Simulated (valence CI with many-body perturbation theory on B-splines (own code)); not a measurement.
**Hs CIII: what the settings do**

Calculated by relativistic CI+MBPT: four valence electrons over a frozen Dirac-Fock core [He], radial functions for each j: 6 s, 6 p, 5 d, 3 f, 1 g, with the one-electron correlation potential Σ1, the two-electron term Σ2, the three-electron term Σ3, Breit, model QED; selected CI, second order for the rest, scaled by the run's own slope (own B-spline code, finite nucleus).

The last digits are not significant, and no measured levels were compared; by estimate large intervals hold to a few tenths of a per cent, small ones and those within an open d or f shell to about a per cent.

The reference run has the lowest level (2s^2 2p1/2^2) J=0 and an ionisation energy of 47311.0 eV. Its largest variational space holds 7311 state functions.

Levels are named by their leading jj configuration (3d3/2^4 stands for four electrons in 3d with j = 3/2), which in mixed levels can hold well under half, so a name can repeat and another be missing. Letters in brackets count levels of one name in rising energy.

Changed runs:
A. three-electron term on → off
B. Breit term on → off
C. lowest core n in screening and Σ2 1 → 1; scale of Σ1 1 → 0; scale of Σ2 1 → 0; three-electron term on → off
D. box radius (bohr) 0.56668 → 0.37 (bad on purpose)

Excitation energies of the reference run in eV, and shifts in cm⁻¹:

```
                     Level  Reference      A         B       C       D
    (2s^2 2p1/2 2p3/2) J=1       9157  +1988   +988772   -5818    -101
    (2s^2 2p1/2 2p3/2) J=2       9168  +2271  +1203017   -5820    -116
    (2s 2p1/2^2 2p3/2) J=2       9710  +2807   +461388   +7189     +29
    (2s 2p1/2^2 2p3/2) J=1       9866  +4079   +338627  +10143     +49
        (2s^2 2p3/2^2) J=2      18432  +3590  +1941268  -11322    -184
        (2s^2 2p3/2^2) J=0      18546  +4028  +1697357  -11334    -147
(2s 2p1/2 2p3/2^2) J=2 [a]      18845  +3532  +1345940   -1933     -63
    (2s 2p1/2 2p3/2^2) J=3      18884  +3898  +1725799    -934     -87
    (2s 2p1/2 2p3/2^2) J=0      19029  +4190  +1119602   -1525    -7.6
(2s 2p1/2 2p3/2^2) J=2 [b]      19063  +4907  +1491903   +1761     -62
(2s 2p1/2 2p3/2^2) J=1 [a]      19065  +4835  +1306676   +2413     -47
(2s 2p1/2 2p3/2^2) J=1 [b]      19071  +4527  +1313712    +356     -16
    Ionisation energy (eV)    47311.0  +0.47    +176.1    -0.9  -0.016
```

Cost: 3 timed runs behind this took 5.2 to 5.8 s of wall time each, on one thread of Arm Neoverse V1. The hosts were shared with other jobs.
